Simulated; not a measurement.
# Ligand exchange: SnH3Cl + C4H10S → SnH3(SH) + C4H9Cl

Species: SnH3Cl `[Cl][SnH3]`, singlet; C4H10S (isobutyl mercaptan) `CC(C)CS`, singlet; SnH3(SH), singlet; C4H9Cl (1-chloro-2-methylpropane) `CC(C)CCl`, singlet. The partners trade Cl for SH: Sn–Cl and C–SH bonds give way to Sn–SH and C–Cl.

Shapes, held fixed at every level: PBE0-D4/def2-TZVP. Flexible molecules stand in one conformer, not always the lowest. Programs: an electronic-structure code. Electronic energies: no zero-point or thermal term.

**Question.** Estimate ΔE of this reaction.

**Answer.** The highest level, CCSD(T)/def2-TZVPP, gives ΔE = +33.7 kJ/mol; the levels span +30.9 to +35.8. The column of differences is taken from that level and isn't an error. No measured value is set beside it here. For atoms past krypton def2 sets carry core potentials with scalar relativity. Outer-core shells of Sn are correlated, in sets that cover them unevenly. Core time is wall time times threads, on shared x86 and Arm servers, and rough.

```json
{"level": "PBE-D4/def2-TZVPP", "kind": "GGA", "ΔE (kJ/mol)": "+30.9", "less CCSD(T)/def2-TZVPP": "-2.8", "core time (sum over the molecules)": "32 s"}
{"level": "r2SCAN-D4/def2-TZVPP", "kind": "meta-GGA", "ΔE (kJ/mol)": "+34.4", "less CCSD(T)/def2-TZVPP": "+0.7", "core time (sum over the molecules)": "47 s"}
{"level": "B3LYP-D4/def2-TZVPP", "kind": "global hybrid", "ΔE (kJ/mol)": "+35.0", "less CCSD(T)/def2-TZVPP": "+1.3", "core time (sum over the molecules)": "64 s"}
{"level": "PBE0-D4/def2-TZVPP", "kind": "global hybrid", "ΔE (kJ/mol)": "+33.5", "less CCSD(T)/def2-TZVPP": "-0.2", "core time (sum over the molecules)": "35 s"}
{"level": "wB97M-V/def2-TZVPP", "kind": "range-separated hybrid", "ΔE (kJ/mol)": "+35.8", "less CCSD(T)/def2-TZVPP": "+2.1", "core time (sum over the molecules)": "1.8 min"}
{"level": "MP2/def2-TZVPP", "kind": "perturbation theory", "ΔE (kJ/mol)": "+34.7", "less CCSD(T)/def2-TZVPP": "+1.0", "core time (sum over the molecules)": "–"}
{"level": "CCSD/def2-TZVPP", "kind": "coupled cluster or CI", "ΔE (kJ/mol)": "+35.0", "less CCSD(T)/def2-TZVPP": "+1.3", "core time (sum over the molecules)": "–"}
{"level": "CCSD(T)/def2-TZVPP", "kind": "coupled cluster or CI", "ΔE (kJ/mol)": "+33.7", "less CCSD(T)/def2-TZVPP": "0.0", "core time (sum over the molecules)": "31 min"}
```

Wall-clock times: PBE-D4/def2-TZVPP single point (3 runs, 5 to 15 atoms), 0.9 to 3.4 s each; PBE0-D4/def2-TZVPP single point (3 runs, 5 to 15 atoms), 1 to 4 s each; B3LYP-D4/def2-TZVPP single point (3 runs, 5 to 15 atoms), 1.4 to 7 s each; r2SCAN-D4/def2-TZVPP single point (3 runs, 5 to 15 atoms), 1.6 to 6.5 s each; wB97M-V/def2-TZVPP single point (3 runs, 5 to 15 atoms), 3.6 to 16 s each; CCSD(T)/def2-TZVPP single point (3 runs, 5 to 15 atoms), 5.5 s to 16 min each; PBE0-D4/def2-TZVP vibrational analysis (3 runs, 5 to 14 atoms), 15 s to 5 min each. They ran on 2 to 4 threads of Arm Neoverse V1 or Intel Xeon at 2.7 GHz (where recorded). This isn't a like-for-like benchmark. Some hosts were shared with other jobs. The program was a development build.
